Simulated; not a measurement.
`CO[SiH2][GeH3]` + H–F → `F[SiH2][GeH3]` + CH₃OH at 298.15 K and 1 bar (ligand exchange at the Si–O bond).

Program: an electronic-structure code. Geometries: PBE0-D4/def2-TZVP. ΔE: electronic, gas phase. CCSD(T)/CBS is the MP2 limit (def2-TZVPP, def2-QZVPP) plus CCSD(T) − MP2 in def2-TZVPP, frozen cores. This one scheme is used for every species. For Ge outer-core shells are correlated without core-valence functions, which leaves a few kJ/mol of doubt a bond. Scalar relativity is left out up to krypton. One conformer a species, not always the lowest.

| species | CCSD(T)/CBS energy (Eh) | H − E (kJ/mol) | S (J/(mol·K)) |
| --- | --- | --- | --- |
| `CO[SiH2][GeH3]` | -2483.24690 | 240.7 | 376.1 |
| H–F | -100.39570 | 33.5 | 173.6 |
| `F[SiH2][GeH3]` | -2468.03899 | 130.7 | 324.6 |
| CH₃OH | -115.61712 | 146.3 | 238.2 |

H − E and S are ideal-gas, rigid-rotor, harmonic terms from PBE0-D4/def2-TZVP, for one conformer and one mirror image of each species. 1 Eh = 2625.50 kJ/mol, R = 8.31446 J/(mol·K).

Problem. By hand: ΔE, ΔH, ΔS and ΔG.

Solution. ΔE = (-2468.03899) + (-115.61712) − (-2483.24690) − (-100.39570) = -0.01351 Eh = -35.5 kJ/mol. Δ(H − E) = 130.7 + 146.3 − 240.7 − 33.5 = 2.8, so ΔH = -32.7 kJ/mol. ΔS = 324.6 + 238.2 − 376.1 − 173.6 = 13.1 J/(mol·K). ΔG = -32.7 − 298.15 × (13.1)/1000 = -36.6 kJ/mol.

Problem. By hand: the equilibrium constant, and the temperature at which ΔG would vanish if ΔH and ΔS stayed fixed.

Solution. log₁₀ K = −ΔG/(RT ln 10) = 6.4. ΔH and −TΔS have one sign here, so there is no such temperature.

The number of gas molecules stays the same, so ΔS is small and ΔH decides. A doubt of 5 kJ/mol in ΔE shifts log₁₀ K by 0.9 here. Other conformers and mirror images would add mixing entropy, several J/(mol·K) or more a flexible species. Modes under 60 cm⁻¹, often nearly free rotors, make the harmonic entropy too high. These are equilibria of isolated gas molecules and say nothing of rates. Largest T1 diagnostic: 0.012 (customary marks: 0.02 for closed shells, 0.045 for open ones).

Wall-clock times of runs on species here (2 to 12 atoms): PBE0-D4/def2-TZVPP single point (4 runs), 0.15 to 3.7 s each on 2 to 4 threads; PBE0-D4/def2-TZVP relaxation (4 runs), 0.76 to 44 s each on 2 to 4 threads; MP2/def2-QZVPP single point (2 runs), 15 to 29 s each on 2 to 4 threads; CCSD(T)/def2-TZVPP single point (4 runs), 0.25 s to 3.8 min each on 2 to 4 threads; CCSD(T)/def2-QZVPP single point (2 runs), 0.75 to 87 s each on 2 threads; PBE0-D4/def2-TZVP vibrational analysis (4 runs), 1.2 s to 2.8 min each on 2 to 4 threads. The processor was Arm Neoverse V1 (where recorded). Some hosts were shared, so the times are rough. The program was a development build.
